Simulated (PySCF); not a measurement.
thallium atom (Tl), doublet (core potentials on Tl).

Here is a job for PySCF.
```python
from pyscf import gto, scf, dft

mol = gto.M(
    atom='''
Tl    0.000000    0.000000    0.000000
''',
    basis='def2-tzvp',
    ecp={'Tl': 'def2-tzvp'},
    charge=0,
    spin=1,
    verbose=4,
)

mf = dft.UKS(mol)
mf.xc = 'b97m_v'
mf = mf.density_fit(auxbasis='def2-universal-jkfit')
mf.kernel()
```

Problem. What does this run give for the number of basis functions, HOMO energy and <S^2>?

Solution. 
```yaml
number_of_basis_functions: 50
HOMO energy: -2.56 eV
"<S^2>": 0.751
```

These values belong to the state on which the SCF converged, which isn't shown to be the lowest.

Problem. Roughly what does it cost on one core?

Solution. around 11 core-seconds (rough).
